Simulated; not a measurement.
Intended: C$_{2}$H$_{6}$BO$_{3}$, charge -1, singlet, geometry from GFN2-xTB (a state made from the parent by changing its charge) (a gas-phase anion, which may not be bound at this level), CCSD/STO-3G.

Here is a job for the program.
Input:
```yaml
crystal:
  periodic: [false, false, false]
  atoms:
    - {symbol: C, position_ang: [1.86824948, -0.30632039, 1.03561781]}
    - {symbol: O, position_ang: [0.51275757, -0.29935670, 0.76905675]}
    - {symbol: B, position_ang: [0.12130218, 0.25816684, -0.55894302]}
    - {symbol: O, position_ang: [0.91840150, 0.70843507, -1.42542139]}
    - {symbol: O, position_ang: [-1.32698578, 0.19609914, -0.68721976]}
    - {symbol: C, position_ang: [-2.07951530, -0.32537338, 0.34786042]}
    - {symbol: H, position_ang: [2.08911709, 0.29078352, 1.93715027]}
    - {symbol: H, position_ang: [2.42340251, 0.11585127, 0.18763297]}
    - {symbol: H, position_ang: [2.22281646, -1.33601015, 1.21477582]}
    - {symbol: H, position_ang: [-3.14001932, -0.28270707, 0.05549404]}
    - {symbol: H, position_ang: [-1.81752326, -1.37154560, 0.56559103]}
    - {symbol: H, position_ang: [-1.95009571, 0.24153639, 1.28187683]}
basis:
  gaussian:
    orbitals: STO-3G
total_charge: -1
magnetization: {spin_polarized: false}
correlation: {method: ccsd, frozen_orbitals: {"C": 0}}
```

The log (banner, timings and long lists left out):

```
Functional definition: HF
Error: "frozen_orbitals" has no count for O
```

Q: Find the mistake and give the fix.

A: frozen_orbitals names only one element. The program stops before any SCF cycle: `Error: "frozen_orbitals" has no count for O`. Mend: name every element, or drop it.
```diff
 magnetization: {spin_polarized: false}
-correlation: {method: ccsd, frozen_orbitals: {"C": 0}}
+correlation: {method: ccsd}
```
The mended run converges to -324.50215 Eh.
